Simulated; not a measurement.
The protactinium ion Pa42+, configuration [Kr] 4d10 4f3. Method: scalar-relativistic Kohn-Sham, PBE, spin-unpolarised, spherical densities, point nucleus; computed with a radial shooting solver on a logarithmic mesh with Libxc functionals.

Normalised radial functions P(r) = r R(r), r in bohr:

r,3p
0.001133,0.0246
0.00144,0.0361
0.001831,0.0529
0.002327,0.0775
0.002958,0.1130
0.003761,0.1640
0.004781,0.2364
0.006078,0.3374
0.007726,0.4748
0.009822,0.6555
0.01249,0.8815
0.01587,1.1436
0.02018,1.4121
0.02586,1.6313
0.03287,1.6859
0.04179,1.4607
0.05312,0.8518
0.06753,-0.1445
0.08585,-1.3462
0.1091,-2.3772
0.1387,-2.8193
0.1764,-2.4964
0.2242,-1.6556
0.285,-0.7960
0.3624,-0.2617
0.4606,-0.0542
0.5856,-0.0063
0.7444,-0.0004
0.9464,0.0000

3p: eigenvalue -6065.8 eV, 1 radial node at r = 0.0655 bohr, <r> = 0.153 bohr, 90 % of the charge inside 0.229 bohr.

Timing: the run behind this took 0.12 s (wall time) on one thread (processor not recorded).
